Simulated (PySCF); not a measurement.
# ¹⁷O chemical shifts

One conformer, relativity neglected, one averaged value for each set of equivalent atoms, no solvent model. PBE0/pcSseg-1 with gauge-including orbitals; geometry: GFN2-xTB; PySCF.

Shieldings were converted by a linear fit to measured shifts: ¹⁷O (scatter 10.7 ppm rms, 12.2 ppm with the 3 outliers that the fit left out vs liquid water, solution or neat liquid). A few per cent of atoms miss by over 2 rms, more outside the fitted compound classes.

Give the ¹⁷O shifts of `C[C@H]1C(=O)CC(F)(F)C1=O`, `C=CCO[Si@@H]([SiH3])C#N`, `C=CC1=C[P@@H](=O)CC1`, `CC/C(=C/F)[S@@](C)=O`, `[H]/N=C\[C@@]1([SiH3])C=CO[SiH2]1`, `C#CC[P@@]1(=O)C[C@H]1C`, `COC(=O)c1ocpc1C=O`, `CC1=C[P@]1(=O)C1CC1`, `F[C@@H]1C=C[C@]12CCO2`, `C#C[Si@@]1(C)[SiH2][SiH2][Si@H]1O`.

Results:


| compound | environment | δ (ppm) |
| --- | --- | --- |
| [CH3:1][C@H:2]1[C:3](=[O:4])[CH2:5][C:6]([F:7])([F:8])[C:9]1=[O:10] | O4: ketone oxygen | 565.4 |
| [CH3:1][C@H:2]1[C:3](=[O:4])[CH2:5][C:6]([F:7])([F:8])[C:9]1=[O:10] | O10: ketone oxygen | 564.1 |
| C=CCO[Si@@H]([SiH3])C#N | oxygen bonded to C, Si | -10.7 |
| C=CC1=C[P@@H](=O)CC1 | P=O oxygen | 52.7 |
| CC/C(=C/F)[S@@](C)=O | S=O oxygen | 0.2 |
| [H]/N=C\[C@@]1([SiH3])C=CO[SiH2]1 | oxygen bonded to C, Si, in a 5-membered ring | 59.6 |
| C#CC[P@@]1(=O)C[C@H]1C | P=O oxygen | 14.8 |
| [CH3:1][O:2][C:3](=[O:4])[c:5]1[o:6][cH:7][p:8][c:9]1[CH:10]=[O:11] | O11: aldehyde oxygen | 607.6 |
| [CH3:1][O:2][C:3](=[O:4])[c:5]1[o:6][cH:7][p:8][c:9]1[CH:10]=[O:11] | O4: ester carbonyl oxygen | 341.7 |
| [CH3:1][O:2][C:3](=[O:4])[c:5]1[o:6][cH:7][p:8][c:9]1[CH:10]=[O:11] | O6: aromatic ring oxygen | 292.8 |
| [CH3:1][O:2][C:3](=[O:4])[c:5]1[o:6][cH:7][p:8][c:9]1[CH:10]=[O:11] | O2: ester alkoxy oxygen | 135.7 |
| CC1=C[P@]1(=O)C1CC1 | P=O oxygen | 28.7 |
| F[C@@H]1C=C[C@]12CCO2 | ether oxygen | 26.1 |
| C#C[Si@@]1(C)[SiH2][SiH2][Si@H]1O | oxygen bonded to Si, H | -30.0 |

Run times: 10 timed runs behind this (PBE0/pcSseg-1 NMR shielding; inputs of 15 to 18 atoms) took 22 s to 2.4 min of wall time each (median 41 s), on one thread of various AMD EPYC, Arm Neoverse and Intel Xeon processors (where recorded). Some hosts were shared with other jobs, which can slow a run.
